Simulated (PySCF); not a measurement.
# Correlation energy of Pu⁷¹⁺ (plutonium, charge +71)

[Ar] 3d5, high-spin 6S determinant. Calculation: PySCF 2.14, in an even-tempered Gaussian basis (17 s from 23 bohr⁻², ratio 2.5; 13 p from 30 bohr⁻², ratio 2.5; 7 d from 30 bohr⁻², ratio 2.5; 4 f from 110 bohr⁻², ratio 2.7; 3 g from 170 bohr⁻², ratio 2.7); the spin-free X2C one-electron Hamiltonian (Gaussian nucleus). Frozen: [Ne]; 13 electrons correlated; the 27 highest virtual orbitals of each spin left out.

| level | correlation energy (mhartree) |
| --- | --- |
| CCSD | -524.35 |
| (T) | -0.37 |
| CCSD(T) | -524.72 |

Diagnostics: T1 = 6.0e-05, D1 = 0.0001, largest double amplitude 0.013.

Spin-orbit coupling is strong in this species (close to jj coupling), so the high-spin LS determinant is a model state, not a physical level.

Cost of the coupled-cluster step: 160 s of wall time on 1 thread of Neoverse-V2 (shared host), for 13 correlated electrons.

At this charge the one-electron X2C treatment keeps the bare 1/r₁₂, with no two-electron picture change or Breit term. The effect here is smaller than on the frozen 1s shell; and a scalar Hamiltonian misses the large spin-orbit splitting of the p shells.

Spin-orbit coupling is strong in this species, so the high-spin LS determinant is a model state.
